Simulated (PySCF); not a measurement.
# Nuclear quadrupole coupling in ZnMe2(bpy)

ZnMe2(bpy), C12H14N2Zn (singlet state).
Cartesian coordinates in Å at the PBE0-D3(BJ)/def2-SVP level; atoms count from 1:
```
atom  x, y, z in Å
Zn1    1.6255   -0.0050    1.1188
C2     0.9760   -0.0580    3.0090
H3    -0.1219    0.0488    3.0700
H4     1.4118    0.7440    3.6306
H5     1.2318   -1.0082    3.5114
C6     3.1900    0.0556   -0.1241
H7     2.8797   -0.0143   -1.1818
H8     3.9115   -0.7609    0.0551
H9     3.7604    0.9962   -0.0204
N10    0.1368    1.3202    0.0839
C11    0.2267    2.6441    0.1291
C12   -0.6814    3.4808   -0.5132
C13   -1.7211    2.8931   -1.2299
C14   -1.8119    1.5068   -1.2773
C15   -0.8556    0.7400   -0.6006
C16   -0.8662   -0.7442   -0.5890
C17   -1.8517   -1.5067   -1.2273
C18   -1.7804   -2.8933   -1.1594
C19   -0.7324   -3.4863   -0.4596
C20    0.2036   -2.6533    0.1467
N21    0.1344   -1.3291    0.0795
H22    1.0639    3.0508    0.7053
H23   -0.5727    4.5648   -0.4511
H24   -2.4572    3.5094   -1.7509
H25   -2.6179    1.0323   -1.8368
H26   -2.6681   -1.0289   -1.7689
H27   -2.5399   -3.5063   -1.6497
H28   -0.6395   -4.5707   -0.3812
H29    1.0461   -3.0639    0.7123
```

Field gradients from the PBE0/pcSseg-1 (pcSseg-2 on Zn) density (PySCF, non-relativistic), principal values in atomic units, ordered |Vxx| ≤ |Vyy| ≤ |Vzz|:

```tsv
atom	Vxx	Vyy	Vzz
Zn1	0.5945	1.7241	-2.3186
N10	0.3565	0.6056	-0.9621
N21	0.3570	0.6056	-0.9625
```

Problem. Find the asymmetry η = (Vxx − Vyy)/Vzz and the couplings χ = eQV/h (234.96 MHz × Q in barn × V in au), with Q(67Zn) = 0.15 b, Q(14N) = 0.02044 b.

Solution. 
```tsv
atom	environment	nucleus	η	χzz (MHz)	χxx (MHz)	χyy (MHz)
Zn1	zinc bonded to 2 C and 2 N	67Zn	0.49	-81.72	20.95	60.76
N10	nitrogen bonded to 2 C and Zn	14N	0.26	-4.621	1.712	2.909
N21	nitrogen bonded to 2 C and Zn	14N	0.26	-4.623	1.714	2.908
```

The tensor is traceless: Vxx + Vyy + Vzz = 0.

Problem. What is Vzz at N21 in SI units (1 au = 9.71736 × 10²¹ V/m²)?

Solution. -0.9625 au = -9.353 × 10²¹ V/m².

Problem. And the gradient at the other heavy atoms, for which no coupling is worked out here?

Solution. 
| atom | environment | Vzz (au) | η |
| --- | --- | --- | --- |
| C2 | carbon bonded to Zn and 3 H | -0.166 | 0.05 |
| C6 | carbon bonded to Zn and 3 H | -0.166 | 0.05 |
| C11 | carbon bonded to C, N and H | 0.351 | 0.53 |
| C12 | carbon bonded to 2 C and H | 0.320 | 0.13 |
| C13 | carbon bonded to 2 C and H | 0.389 | 0.12 |
| C14 | carbon bonded to 2 C and H | 0.295 | 0.16 |
| C15 | carbon bonded to 2 C and N | 0.278 | 0.50 |
| C16 | carbon bonded to 2 C and N | 0.278 | 0.50 |
| C17 | carbon bonded to 2 C and H | 0.295 | 0.16 |
| C18 | carbon bonded to 2 C and H | 0.389 | 0.12 |
| C19 | carbon bonded to 2 C and H | 0.320 | 0.13 |
| C20 | carbon bonded to C, N and H | 0.351 | 0.53 |

Problem. What couplings would deuterons (Q(2H) = 0.00286 b) have in place of the hydrogens, at this geometry?

Solution. 
```
atom  bonded to  bond length (Å)  Vzz (au)     η  χzz (kHz)
  H3         C2            1.105    0.3034  0.07        204
  H4         C2            1.104    0.3036  0.07        204
  H5         C2            1.105    0.3034  0.07        204
  H7         C6            1.105    0.3037  0.07        204
  H8         C6            1.104    0.3039  0.07        204
  H9         C6            1.105    0.3031  0.07        204
 H22        C11            1.095    0.2907  0.07        195
 H23        C12            1.091    0.3036  0.07        204
 H24        C13            1.092    0.3010  0.05        202
 H25        C14            1.090    0.3070  0.08        206
 H26        C17            1.090    0.3069  0.08        206
 H27        C18            1.092    0.3009  0.05        202
 H28        C19            1.091    0.3037  0.07        204
 H29        C20            1.095    0.2906  0.07        195
```

Geometry: PBE0-D3(BJ)/def2-SVP; no solvent, vibrations or thermal averaging. With so small a basis the couplings can be 20 % off. Field gradients at transition-metal nuclei can change strongly with the functional.

These values come from a run that also computed NMR shieldings. The run took 1.8 min wall, 4.0 min CPU (with the writing of density and orbital grids) on 2 threads of an Intel Xeon 6975P-C, shared host with 192 logical CPUs at a one-minute load of 68, and the process peaked at 3.1 GiB of memory.
